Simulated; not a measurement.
A set of 12 reactions (ligand exchange), with CCSD(T)/CBS values in kJ/mol:

```
                                                                     reaction      ΔE
                      `N[SiH2]C(F)[TeH]` + `C=CS` → `C=CS[SiH2]N` + `FC[TeH]`   -67.4
           `[OH][Sb]([OH])[SiH2]S` + `CNC` → `CN(C)[SiH2]S` + `[OH][SbH][OH]`   -27.0
              `[CH3][AlH][SiH2]S` + `N=C=O` → `[CH3][AlH][N]=C=O` + `[SiH3]S`  -150.0
                         `B[SiH2][SiH](C)F` + `BO` → `BO[SiH2]B` + `C[SiH2]F`   -77.2
                                    `CB(F)[SiH3]` + H₂S → `CB([SiH3])S` + H–F    37.0
                  `C[CH](Cl)[ZnH]` + `C[SiH2]N` → `C[SiH2][NH][ZnH]` + `CCCl`   -69.9
                          `F[SiH2]OC[SeH]` + `OCO` → `OCO[SiH2]F` + `OC[SeH]`     5.4
                                `OC(=S)[SeH]` + `OPO` → `OP(O)[SeH]` + `OC=S`   -35.0
                    `CC(C)[SiH2]Cl` + `C[SiH2]N` → `C[SiH2]N[SiH2]Cl` + `CCC`   -79.5
`N[SiH](O)S[SiH3]` + `C=C[Si](O)(O)O` → `C=C[Si](O)(O)O[SiH3]` + `N[SiH](O)S`   -39.0
                                `COB(F)[SiH2]F` + H–F → `COB(F)F` + `F[SiH3]`  -163.1
                                  `C/N=C(\C)BO` + `CCO` → `CCOBO` + `C/C=N/C`  -143.9
```

Isolated molecules relaxed with PBE0-D4/def2-TZVP; ΔE leaves out vibrations. CBS: MP2 limit from def2 TZ/QZ plus the TZ coupled-cluster correction, frozen cores. This one scheme is used for every species. Double bonds are as drawn, so ΔE can hold a change between cis and trans. Functionals use def2-TZVPP. B3LYP here is the variant with VWN-RPA as its local correlation; programs differ in this. def2 core potentials past Kr. For Sb, Se, Te outer-core shells are correlated without core-valence functions, which leaves a few kJ/mol of doubt a bond. Scalar relativity is left out up to krypton. One conformer a species, not always the lowest.

(1) Give the mean, mean absolute and largest difference (level minus CCSD(T)/CBS, kJ/mol) for: r2SCAN-D4, PBE0-D4, B3LYP-D4, ωB97M-V, PBE, r2SCAN, CCSD/def2-TZVPP, CCSD(T)/def2-TZVPP, HF/def2-QZVPP, MP2/def2-QZVPP, SCS-MP2/def2-QZVPP, HF/CBS(def2), MP2/CBS(def2), CCSD/CBS(def2). (Best estimate.)

The largest T1 diagnostic in the set is 0.018, for `N=C=O` (customary mark 0.02).

CCSD(T)/CBS is a level of theory with its own doubt, and the functionals carry their triple-zeta basis error, so these figures describe this set and don't rank the functionals.

## Answers

(1) The calculation gave: 
```csv
level,mean,mean absolute,largest
r2SCAN-D4,1.0,4.0,11.3
PBE0-D4,5.2,6.5,20.8
B3LYP-D4,0.1,3.1,10.1
ωB97M-V,-0.2,3.2,11.4
PBE,8.2,9.7,28.2
r2SCAN,0.8,4.3,10.2
CCSD/def2-TZVPP,-2.6,5.4,-10.3
CCSD(T)/def2-TZVPP,-0.8,2.7,6.6
HF/def2-QZVPP,-14.7,20.9,-42.1
MP2/def2-QZVPP,-2.9,4.3,-10.7
SCS-MP2/def2-QZVPP,-4.7,6.3,-13.7
HF/CBS(def2),-14.8,21.0,-42.2
MP2/CBS(def2),-2.2,3.7,-9.9
CCSD/CBS(def2),-1.9,2.8,5.6
```

Wall-clock times of runs on species here (2 to 15 atoms): PBE0-D4/def2-TZVPP single point (46 runs), 0.15 to 7 s each on 2 to 4 threads, plus one NVIDIA H100 GPU for one of the runs; B97M-V/def2-TZVPP single point (36 runs), 0.45 to 13 s each on 2 to 4 threads; MP2/def2-QZVPP single point (36 runs), 5.5 to 56 s each on 2 to 4 threads, plus one NVIDIA H100 GPU for 2 of the runs; PBE0-D4/def2-TZVP vibrational analysis (36 runs), 1.2 s to 4.1 min each on 2 to 4 threads. They ran on various AMD EPYC, Arm Neoverse and Intel Xeon processors (where recorded). Some hosts and some GPUs were shared, so the times are rough. The program was a development build.
